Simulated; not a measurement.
Reaction (substitution at a C–Mg bond): `C[CH](C)[MgH]` + `OB(O)[TeH]` → `CC(C)[Te]B(O)O` + `[MgH2]`

Isolated molecules relaxed with PBE0-D4/def2-TZVP; ΔE leaves out vibrations. CCSD(T)/CBS adds triple-zeta CCSD(T) − MP2 to the extrapolated MP2 energy (def2 sets, frozen cores). DFT in def2-TZVPP. B3LYP here is the variant with VWN-RPA as its local correlation; programs differ in this. def2 core potentials past Kr. For Mg, Te outer-core shells are correlated without core-valence functions, which leaves a few kJ/mol of doubt a bond. One conformer a species, not always the lowest.

`C[CH](C)[MgH]`:

```xyz
12

C     1.244    0.634   -0.101
C    -0.108    0.125    0.396
C    -1.180    0.338   -0.672
Mg   -0.029   -1.871    1.090
H     2.022    0.585    0.667
H     1.606    0.061   -0.963
H     1.187    1.682   -0.432
H    -0.388    0.734    1.268
H    -1.224    1.387   -1.000
H    -0.984   -0.255   -1.573
H    -2.183    0.071   -0.325
H     0.038   -3.490    1.646
```

`OB(O)[TeH]`:

Z-matrix (Å, degrees):
```
B
O 1 1.354
Te 1 2.206 2 120.4
O 1 1.352 2 116.8 3 -180.0
H 2 0.957 1 115.7 3 0.0
H 3 1.657 1 93.3 2 -179.8
H 4 0.957 1 114.6 2 180.0
```

`CC(C)[Te]B(O)O`:

```xyz
16

C     0.385   -1.016   -1.234
C    -0.125    0.353   -0.841
C     0.048    1.382   -1.940
Te    0.873    1.082    0.950
B    -0.146   -0.252    2.333
O     0.110   -0.266    3.673
O    -1.083   -1.102    1.839
H     0.227   -1.746   -0.439
H    -0.149   -1.366   -2.126
H     1.451   -0.988   -1.471
H    -1.171    0.293   -0.539
H    -0.471    1.046   -2.844
H     1.102    1.515   -2.200
H    -0.357    2.355   -1.659
H     0.784    0.351    3.964
H    -1.478   -1.640    2.534
```

`[MgH2]`:

Cartesian coordinates in Å:
```
Mg 0.000 0.000 0.000
H 1.247 -0.518 1.040
H -1.248 0.518 -1.039
```

Task: Is it downhill or uphill in electronic energy at CCSD(T)/CBS, and by how much? (Estimate.)

Result: the program gave: Downhill: ΔE = -26.7 kJ/mol.

Task: What do these levels give: LDA (SPW92), PBE-D4, revPBE-D4, r2SCAN-D4, B3LYP-D4, LC-ωPBE, MP2/def2-SVP, CCSD(T)/def2-SVP, HF/def2-TZVPP, MP2/def2-TZVPP, HF/def2-QZVPP, MP2/def2-QZVPP? (An estimate is asked.)

Result: the program gave: LDA (SPW92) -20.9, PBE-D4 -20.1, revPBE-D4 -24.1, r2SCAN-D4 -22.1, B3LYP-D4 -24.8, LC-ωPBE -14.8, MP2/def2-SVP -27.2, CCSD(T)/def2-SVP -23.0, HF/def2-TZVPP -19.9, MP2/def2-TZVPP -31.1, HF/def2-QZVPP -19.6, MP2/def2-QZVPP -31.9 kJ/mol.

Largest T1 diagnostic among the species: 0.012.

In def2-TZVPP, CCSD(T) changes the Hartree–Fock value by −5.3 kJ/mol (the triples alone add −2.7 kJ/mol) and MP2 changes it by −11.2 kJ/mol. From PBE to PBE0 (25 % exact exchange), in def2-TZVPP and without D4, ΔE moves by −3.2 kJ/mol.

Wall times of runs on species here (3 to 16 atoms): revPBE-D4/def2-TZVPP single point (4 runs), 0.4 to 9.6 s each on 2 to 4 threads, plus one NVIDIA H100 GPU for one of the runs; PBE-D4/def2-TZVPP single point (4 runs), 0.45 to 15 s each on 2 to 4 threads, plus one NVIDIA H100 GPU for one of the runs; B3LYP-D4/def2-TZVPP single point (4 runs), 0.51 to 19 s each on 2 to 4 threads, plus one NVIDIA H100 GPU for one of the runs; CCSD(T)/def2-QZVPP single point, 3.8 s on 2 threads; PBE0-D4/def2-TZVP relaxation (4 runs), 1.1 to 96 s each on 2 to 4 threads, plus one NVIDIA H100 GPU for one of the runs; PBE0-D4/def2-TZVP vibrational analysis (4 runs), 3.1 s to 5.2 min each on 2 to 4 threads, plus one NVIDIA H100 GPU for one of the runs. They ran on AMD EPYC 7R13 or Intel Xeon at 2.5 GHz (where recorded). Some hosts and some GPUs were shared with other jobs. The program was a development build.
